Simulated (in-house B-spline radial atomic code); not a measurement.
The numbers below are computed, except where a source is named.
# C6 from the polarisability at imaginary frequency: neutral radon

TDHF linear response of the closed shell [Xe] 4f14 5d10 6s2 6p6, from a B-spline radial code for spherical atoms; scalar-relativistic (spin-free one-electron X2C), finite nucleus, no spin-orbit coupling; shells from n = 4 respond.

The dispersion coefficient of two like species is C6 = (3/π) ∫ α(iu)² du from 0 to ∞.

| u (hartree) | α(iu) (bohr³) |
| --- | --- |
| 0 | 32.79 |
| 0.03 | 32.63 |
| 0.07 | 31.95 |
| 0.12 | 30.48 |
| 0.2 | 27.26 |
| 0.3 | 22.9 |
| 0.45 | 17.3 |
| 0.7 | 11.23 |
| 1 | 7.348 |
| 1.5 | 4.337 |
| 2.5 | 2.175 |
| 5 | 0.7977 |

Question: Fit one oscillator, α(iu) = α(0)/(1 + u²/ω²), through u = 1.5 and estimate C6.

Answer: From α(0)/α(iu) − 1 = 32.79/4.337 − 1 = 6.5605, ω = u/√6.5605 = 0.5856 hartree (15.9 eV). London's formula gives C6 = (3/4) α(0)² ω = 0.75 × 32.79² × 0.5856 = 472.2 hartree·bohr⁶, and the oscillator holds f = α(0) ω² = 11.25 electrons, of a sum of oscillator strengths of 65.6.

Question: How does that compare with the full integral?

Answer: The program's quadrature over all excitations gives C6 = 400.8, so the single oscillator is off by +17.8 %. At the last point the fit gives α = 0.444 against 0.798: higher excitations, and deeper shells where there are any, keep the true curve higher at large u.

Timing: the run behind this took 11 s (wall time) on one thread of Arm Neoverse N1. The host was shared with other jobs.
